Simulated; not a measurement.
The protactinium ion Pa0.5+, configuration [Rn] 5f2 6d(up 0.5, down 0) 7s2 (fractional occupations, a model configuration). All-electron calculation, scalar-relativistic Kohn-Sham, BLYP, spin-polarised, spherical densities, point nucleus; open shells are filled with parallel spins first (spin-orbit coupling, left out, can overturn this in heavy ions). Program: a radial shooting solver on a logarithmic mesh with Libxc functionals. Some entries of the table are withheld. Estimate them.

orbital,occ.,eigenvalue (Ry),<r> (bohr)
1s down,1,-8310.300,0.01386
1s up,1,-8310.300,0.01386
2s up,1,-1547.482,0.05821
2s down,1,-1547.481,0.05821
2p up,3,-1289.606,0.05412
2p down,3,-1289.605,0.05412
3s up,1,-389.3415,0.1502
3s down,1,-389.3304,0.1502
3p up,3,-317.5965,0.1543
3p down,3,-317.5849,0.1543
3d up,5,-254.5086,0.1403
3d down,5,-254.4995,0.1403
4s up,1,-98.60775,0.3258
4s down,1,-98.59979,0.3258
4p up,3,-75.17508,0.3507
4p down,3,-75.16840,0.3507
4d up,5,-51.30163,0.3643
4d down,5,-51.29439,0.3643
4f up,7,-25.86499,0.3623
4f down,7,-25.85374,0.3622
5s up,1,-21.89978,0.6819
5s down,1,-21.86038,0.6814
5p up,3,-14.71795,0.7684
5p down,3,-14.66481,0.7676
5d up,5,-7.09694,0.9077
5d down,5,-7.02800,0.9063
6s up,1,-3.62870,1.506
6s down,1,-3.54509,1.509
6p up,3,-1.90742,(1)
6p down,3,-1.83483,(2)
7s up,1,(3),3.902
7s down,1,(4),3.979
5f up,2,-0.43370,1.575
6d up,0.5,-0.39579,3.074
5f down,0,-0.35672,1.609
6d down,0,-0.35635,3.184

Answer. 
(1) 6p up <r> (bohr): 1.856
(2) 6p down <r> (bohr): 1.866
(3) 7s up eigenvalue (Ry): -0.50153
(4) 7s down eigenvalue (Ry): -0.47825

The run behind this took 0.37 s of wall time on one thread (processor not recorded).
